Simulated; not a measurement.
Cost and result up the ladder for AlH2(NCS) (CH₂AlNS) (6 atoms). The state is a singlet with charge 0. Geometry: r2SCAN-D4/def2-TZVP.

```
atom    x (Å)    y (Å)    z (Å)
 Al1  -0.2713   0.0095   1.2828
  H2   0.9458  -0.1328   2.2695
  H3  -1.7809   0.1554   1.7005
  N4   0.0928   0.0131  -0.4596
  C5   0.3427  -0.0087  -1.6291
  S6   0.6709  -0.0364  -3.1640
```

The program on 4 threads of Arm Neoverse V1 on a shared host. Times are rough, and most runs start from the orbitals of an earlier one. r2SCAN0-D4/def2-TZVP serves as the yardstick here, not as an exact answer. Differences are given only for rows in sets of like size (and for xTB, whose basis is part of the method), since another set adds its own error. Binding counts from free atoms at the same level (Al doublet, H doublet, N quartet, C triplet, S triplet; other spins of the atoms weren't run), without zero-point energy or a counterpoise term.

B3LYP takes the VWN-RPA correlation. HSE06 is defined as in plane-wave codes, on full-range PBE exchange. Correlated methods freeze 12 core orbitals.

Correlated methods converge slowly with the basis.

| level | functions | wall time | binding energy per atom (eV) | difference from r2SCAN0-D4/def2-TZVP (eV) |
| --- | --- | --- | --- | --- |
| HF/STO-3G | 30 | 0.1 s | 3.03 | – |
| PBE-D4/def2-SVP | 74 | 0.5 s | 3.93 | – |
| B3LYP-D4/6-31G | 48 | 0.5 s | 3.40 | – |
| PBE0-D4/def2-SVP | 74 | 0.65 s | 3.78 | – |
| MP2/def2-TZVP | 148 | 0.9 s | 3.72 | 0.05 |
| PBE-D4/def2-TZVP | 148 | 1 s | 3.90 | 0.23 |
| HSE06-D4/def2-TZVP | 148 | 1.2 s | 3.77 | 0.10 |
| PBE0-D4/def2-TZVP (with forces) | 148 | 1.6 s | 3.76 | 0.09 |
| PBE0-D4/def2-TZVPD | 181 | 1.9 s | 3.76 | 0.09 |
| r2SCAN-D4/def2-TZVP | 148 | 2.2 s | 3.79 | 0.12 |
| r2SCAN0-D4/def2-TZVP | 148 | 2.4 s | 3.67 | 0.00 |
| r2SCAN-D4/def2-TZVPD | 181 | 3.1 s | 3.79 | 0.12 |
| B97M-V/def2-TZVP | 148 | 3.5 s | 3.85 | 0.18 |
| CCSD(T)/def2-TZVPD | 181 | 19 s | 3.59 | -0.08 |
